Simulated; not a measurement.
Cost and result for the atomization energy of `[CH3][GeH]([CH3])[CH3]` (14 atoms, 13 bonds).

```xyz
14

C    -1.3977   -0.1850   -1.2026
Ge    0.0580    0.5069   -0.0936
C     1.7255   -0.4181   -0.5313
C    -0.3680    0.2517    1.7988
H    -2.3343    0.3261   -0.9738
H    -1.1782   -0.0416   -2.2619
H    -1.5356   -1.2529   -1.0215
H     0.2310    2.0192   -0.3729
H     1.6241   -1.4888   -0.3427
H     2.5488   -0.0386    0.0761
H     1.9811   -0.2771   -1.5828
H    -1.2921    0.7699    2.0601
H    -0.4958   -0.8104    2.0172
H     0.4331    0.6386    2.4308
```

Total charge 0; spin multiplicity 1. Correlated methods include outer-core shells of Ge, which these sets cover unevenly. Scalar relativity is left out up to krypton. The geometry is a stationary point of PBE0-D4/def2-TZVP. Program: an electronic-structure code. All runs use 4 threads of an Intel Xeon Platinum 8488C on a shared host. Times are those of one run each, without the atoms' runs, and a repeat can differ threefold. Electronic energies, without spin–orbit coupling; frozen cores. CCSD(T)/CBS adds CCSD(T) − MP2 in def2-TZVPP to the MP2 limit, and its time is that of the two runs behind it. T1 = 0.009. With those shells the extrapolation isn't a true limit.

CCSD(T)/CBS is a level of theory with its own doubt, some kJ/mol a heavy atom from the limit and from the frozen cores, so smaller differences don't rank the functionals.

```
                             level  functions  wall time
            LDA (SPW92)/def2-TZVPP        281      1.1 s
              revPBE-D4/def2-TZVPP        281      1.8 s
                BLYP-D4/def2-TZVPP        281      1.9 s
   PBE-D4/def2-TZVPP (with forces)        281        2 s
r2SCAN-D4/def2-TZVPP (with forces)        281      3.7 s
             r2SCANh-D4/def2-TZVPP        281      3.7 s
               PBE-QIDH/def2-TZVPP        281      4.5 s
                 B97M-V/def2-TZVPP        281      6.5 s
                ωB97X-V/def2-TZVPP        281      6.5 s
                  CCSD(T)/def2-SVP        124      7.5 s
                    MP2/def2-QZVPP        560       22 s
                CCSD(T)/def2-TZVPP        281    2.8 min
                 CCSD(T)/CBS(def2)          –    3.2 min
```

Question: What atomization energy does each give, and how far from CCSD(T)/CBS? (Estimate.)

Answer: The calculation gave: 
| level | atomization (kcal/mol) | difference from CCSD(T)/CBS | per bond |
| --- | --- | --- | --- |
| LDA (SPW92)/def2-TZVPP | 1344.4 | 140.1 | 10.8 |
| revPBE-D4/def2-TZVPP | 1187.2 | -17.1 | -1.3 |
| BLYP-D4/def2-TZVPP | 1189.6 | -14.7 | -1.1 |
| PBE-D4/def2-TZVPP (with forces) | 1209.6 | 5.3 | 0.4 |
| r2SCAN-D4/def2-TZVPP (with forces) | 1203.5 | -0.8 | -0.1 |
| r2SCANh-D4/def2-TZVPP | 1200.3 | -4.0 | -0.3 |
| PBE-QIDH/def2-TZVPP | 1198.7 | -5.6 | -0.4 |
| B97M-V/def2-TZVPP | 1205.9 | 1.6 | 0.1 |
| ωB97X-V/def2-TZVPP | 1204.2 | -0.1 | 0.0 |
| CCSD(T)/def2-SVP | 1148.3 | -56.0 | -4.3 |
| MP2/def2-QZVPP | 1196.7 | -7.6 | -0.6 |
| CCSD(T)/def2-TZVPP | 1183.3 | -21.0 | -1.6 |
| CCSD(T)/CBS(def2) | 1204.3 | 0.0 | 0.0 |

From PBE to PBE0 (25 % exact exchange), in def2-TZVPP and without D4, the atomization energy moves by −6.8 kcal/mol: exact exchange takes away binding that semilocal exchange gives to molecules. Leaving LDA and LC-ωPBE aside and taking each functional with its dispersion term where it has one, the values, not all of them listed here, spread over 28.6 kcal/mol, from BHLYP-D4 to PBE-D4. LDA lies +140.6 kcal/mol from PBE without D4, its usual overbinding. The D4 term adds +9.3 kcal/mol with B3LYP and +5.0 kcal/mol with PBE0; it sums over pairs of atoms, weighted by their polarisabilities, and B3LYP, whose exchange is more repulsive, gets the larger term.

B3LYP here is the variant with VWN-RPA as its local correlation; programs differ in this.

For some Ge, Se and Sn compounds the MP2-based and the directly extrapolated limit differ by 10 to 25 kJ/mol.
